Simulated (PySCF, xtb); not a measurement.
CH3Cl2ISi, SMILES [Si](Cl)(I)(Cl)C.

GFN2-xTB in xtb at its own geometry gives an orbital gap of 5.87 eV and a dipole moment of 5.20 D.

The structure is a stationary point at B3LYP-D3(BJ)/def2-SVP. The def2 effective core potentials stand for the cores of I; spin–orbit coupling is left out.

Q: What does PBE/def2-TZVP (PySCF) give? (An estimate is asked for; the answer gives what the named calculation found.)

A: gap 4.83 eV (levels -6.77 and -1.95 eV), dipole 1.85 D.
